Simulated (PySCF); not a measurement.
Isomers of C6H8O2, mass 112.052 u with the commonest isotopes. Level of theory: PBE0/def2-SVPD in PySCF (dipole) on a GFN2-xTB geometry, gas phase. One conformer each, none proved a minimum here; rigid rotors.

Task: Order these by radius of gyration √(Σ m r²/M), largest first.
A. `[O:1]=[CH:2][O:3][CH2:4][C:5]1=[CH:6][CH2:7][CH2:8]1` with O1–C2–O3–C4 -2°, C2–O3–C4–C5 -81°, O3–C4–C5–C6 -2°
B. `[CH3:1][CH2:2][C@H:3]1[CH:4]=[CH:5][O:6][C:7]1=[O:8]` with C1–C2–C3–C4 176°
C. `[CH3:1][CH2:2][CH2:3][C:4]#[C:5][C:6](=[O:7])[OH:8]` with C1–C2–C3–C4 64°, C5–C6–O8–H 180°
D. `[CH2:1]=[CH:2][CH2:3][O:4][C:5](=[O:6])[CH:7]=[CH2:8]` with C1–C2–C3–O4 134°, C2–C3–O4–C5 177°, C3–O4–C5–O6 0°, O4–C5–C7–C8 -178°
E. `[CH2:1]=[CH:2][C:3](=[O:4])[O:5][CH:6]1[CH2:7][CH2:8]1` with C1–C2–C3–O4 -1°, C2–C3–O5–C6 180°, C3–O5–C6–C7 -144°
F. `[O:1]=[CH:2][O:3][C:4]1=[CH:5][CH2:6][CH2:7][CH2:8]1` with O1–C2–O3–C4 0°, C2–O3–C4–C5 0°, C4–C5–C6–C7 -12°, C5–C6–C7–C8 19°, C6–C7–C8–C4 -18°, O3–C4–C8–C7 -169°
G. `[CH3:1]/[CH:2]=[CH:3]\[CH:4]=[CH:5]\[O:6][CH:7]=[O:8]` with C2–C3–C4–C5 180°, C4–C5–O6–C7 180°, C5–O6–C7–O8 0°

Result: G (2.617 Å), C (2.456 Å), D (2.366 Å), E (2.195 Å), A (2.044 Å), F (2.018 Å), B (1.880 Å).

Task: Order these by out-of-plane moment Σ m c² = (Ia + Ib − Ic)/2, smallest first.
A. `[CH3:1][CH2:2][C@H:3]1[CH:4]=[CH:5][O:6][C:7]1=[O:8]` with C1–C2–C3–C4 176°
B. `[CH3:1][CH:2]([CH3:3])[C:4]#[C:5][C:6](=[O:7])[OH:8]` with C5–C6–O8–H 180°
C. `[O:1]=[CH:2][O:3][C:4]1=[CH:5][CH2:6][CH2:7][CH2:8]1` with O1–C2–O3–C4 0°, C2–O3–C4–C5 0°, C4–C5–C6–C7 -12°, C5–C6–C7–C8 19°, C6–C7–C8–C4 -18°, O3–C4–C8–C7 -169°
D. `[CH2:1]=[CH:2][C:3](=[O:4])[O:5][CH:6]1[CH2:7][CH2:8]1` with C1–C2–C3–O4 -1°, C2–C3–O5–C6 180°, C3–O5–C6–C7 -144°
E. `[CH2:1]=[CH:2][CH2:3][O:4][C:5](=[O:6])[CH:7]=[CH2:8]` with C1–C2–C3–O4 134°, C2–C3–O4–C5 177°, C3–O4–C5–O6 0°, O4–C5–C7–C8 -178°
F. `[CH3:1][CH2:2][CH2:3][C:4]#[C:5][C:6](=[O:7])[OH:8]` with C1–C2–C3–C4 64°, C5–C6–O8–H 180° (2-hexynoic acid)
G. `[CH3:1]/[CH:2]=[CH:3]\[CH:4]=[CH:5]\[O:6][CH:7]=[O:8]` with C2–C3–C4–C5 180°, C4–C5–O6–C7 180°, C5–O6–C7–O8 0°
H. `[O:1]=[CH:2][O:3][CH2:4][C:5]1=[CH:6][CH2:7][CH2:8]1` with O1–C2–O3–C4 -2°, C2–O3–C4–C5 -81°, O3–C4–C5–C6 -2°

Result: G (1.55 u·Å²), C (5.50 u·Å²), E (7.80 u·Å²), F (10.38 u·Å²), B (12.34 u·Å²), A (13.96 u·Å²), D (19.93 u·Å²), H (41.26 u·Å²).

Task: Order these by dipole moment, smallest first.
A. `[CH2:1]=[CH:2][CH2:3][O:4][C:5](=[O:6])[CH:7]=[CH2:8]` with C1–C2–C3–O4 134°, C2–C3–O4–C5 177°, C3–O4–C5–O6 0°, O4–C5–C7–C8 -178° (allyl acrylate)
B. `[CH3:1][CH2:2][C@H:3]1[CH:4]=[CH:5][O:6][C:7]1=[O:8]` with C1–C2–C3–C4 176°
C. `[CH3:1][CH2:2][CH2:3][C:4]#[C:5][C:6](=[O:7])[OH:8]` with C1–C2–C3–C4 64°, C5–C6–O8–H 180° (2-hexynoic acid)
D. `[O:1]=[CH:2][O:3][CH2:4][C:5]1=[CH:6][CH2:7][CH2:8]1` with O1–C2–O3–C4 -2°, C2–O3–C4–C5 -81°, O3–C4–C5–C6 -2°
E. `[O:1]=[CH:2][O:3][C:4]1=[CH:5][CH2:6][CH2:7][CH2:8]1` with O1–C2–O3–C4 0°, C2–O3–C4–C5 0°, C4–C5–C6–C7 -12°, C5–C6–C7–C8 19°, C6–C7–C8–C4 -18°, O3–C4–C8–C7 -169°
F. `[CH3:1][CH:2]([CH3:3])[C:4]#[C:5][C:6](=[O:7])[OH:8]` with C5–C6–O8–H 180°
G. `[CH2:1]=[CH:2][C:3](=[O:4])[O:5][CH:6]1[CH2:7][CH2:8]1` with C1–C2–C3–O4 -1°, C2–C3–O5–C6 180°, C3–O5–C6–C7 -144°

Result: A (1.69 D), G (1.88 D), D (2.00 D), E (2.20 D), C (2.57 D), F (2.80 D), B (3.87 D).

```tsv
SMILES	point group	Ia (u·Å²)	Ib (u·Å²)	Ic (u·Å²)	κ	μa (D)	μb (D)	μc (D)
O=COCC1=CCC1	C1	109.42	400.20	427.10	-0.95	1.04	1.44	0.92
CCCC#CC(=O)O	C1	105.08	581.07	665.38	-0.95	1.73	1.90	0.01
C/C=C\C=C\OC=O	Cs	55.31	713.43	765.63	-0.99	2.07	1.46	0.00
CC(C)C#CC(=O)O	C1	105.76	572.25	653.33	-0.95	2.24	1.61	0.42
CC[C@H]1C=COC1=O	C1	142.33	267.72	382.14	-0.49	0.20	3.86	0.28
C=CC(=O)OC1CC1	near Cs	76.16	483.70	520.00	-0.97	0.58	1.79	0.01
C=CCOC(=O)C=C	C1	66.47	568.61	619.48	-0.98	0.45	1.63	0.04
C/C=C\C=C\C(=O)O	Cs	84.71	598.72	680.32	-0.96	3.59	1.32	0.00
O=COC1=CCCC1	C1	98.50	363.47	450.97	-0.87	1.67	1.44	0.09
```

Run times: 9 timed runs behind this (TDDFT PBE0/def2-SVPD; inputs of 16 atoms) took 21 to 77 s of wall time each (median 45 s), on one thread of various AMD EPYC, Arm Neoverse and Intel Xeon processors. The hosts were shared, so the times are rough.
